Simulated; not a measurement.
The numbers below are computed, except where a source is named.
Task: The radon ion Rn+ is in [Hg] 6p(1/2: 2, 3/2: 3). Level of theory: Dirac Kohn-Sham, relativistic LDA (MacDonald-Vosko exchange, VWN5 correlation), spin-unpolarised, spherical densities, finite nucleus; Fermi nuclear charge, rms radius of each element as measured or else 0.836 A^(1/3) + 0.57 fm (a radial shooting solver on a logarithmic mesh with Libxc functionals). Sub-shells are occupied by j as written (lower j first in brackets). One electron is removed from 6p3/2, 6p1/2, 6s1/2, 5d5/2 in turn, with full relaxation. Which removal costs least, and what does each cost?

Result: 6p3/2 19.274 eV; 6p1/2 23.676 eV; 6s1/2 35.901 eV; 5d5/2 61.130 eV. The 6p3/2 electron leaves first.

Cost: 5 timed runs behind this took 0.14 to 0.15 s of wall time each (median 0.15 s), on one thread (processor not recorded).
